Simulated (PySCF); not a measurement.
An unknown gives this computed stick spectrum. Method used: PySCF 2.14.0, density-fitted response routines, TDDFT CAM-B3LYP/def2-SVPD, vertical, gas phase, core orbitals frozen in the response. Geometries: GFN2-xTB, one conformer each.

```
state  E (eV)       f
   S1    3.21  0.0044
   S2    3.80  0.0003
   S3    4.64   0.114
   S4    5.33   0.540
   S5    5.52  0.0001
   S6    6.22  0.0004
   S7    6.27  0.0002
   S8    6.38   0.033
```

Triplets computed (Tamm–Dancoff): 2.52, 3.26, 3.47 eV.

Orbital energies (eV): HOMO-3 -10.92, HOMO-2 -10.64, HOMO-1 -8.87, HOMO -8.65, LUMO -1.37, LUMO+1 -0.98, LUMO+2 1.24.

Question: Which candidate is it?
A. `c1nnc(C2CC2)o1`
B. `COc1nnc(C)o1`
C. `C=Cc1nnc(cn1)Cl`

Answer: C. Its S1, at 3.21 eV, is the lowest among the candidates; the nearest of the others has S1 at 5.85 eV. S1 is HOMO→LUMO (84%), HOMO→LUMO+1 (14%). Löwdin shares by element: HOMO nitrogen 77%, carbon 7% or more (atoms not listed hold the other 16%); LUMO nitrogen 43% or more, carbon 23% or more (atoms not listed hold the other 34%). At the same level the other candidates give, for their lowest levels:
- `COc1nnc(C)o1`: 6.33 eV (f 0.001); 6.56 eV (f 0.297); 6.73 eV (f 0.002); 7.45 eV (f 0.013); 7.62 eV (f 0.001); T1 4.61 eV; HOMO -8.53, LUMO 1.17 eV
- `c1nnc(C2CC2)o1`: 5.85 eV (f 0.000); 6.42 eV (f 0.303); 6.91 eV (f 0.014); 7.33 eV (f 0.000); 7.51 eV (f 0.000); T1 4.49 eV; HOMO -8.87, LUMO 0.66 eV

Conformer computed: `[CH2:1]=[CH:2][c:3]1[n:4][cH:5][c:6]([Cl:7])[n:8][n:9]1`: C1–C2–C3–N4 0°.

Timing: 3 timed runs behind this (TDDFT CAM-B3LYP/def2-SVPD; inputs of 13 to 14 atoms) needed 41 s to 1.9 min of wall time each, on one thread of Arm Neoverse V1 or Intel Xeon Platinum 8259CL (where recorded). Some hosts were shared with other jobs, which can slow a run.
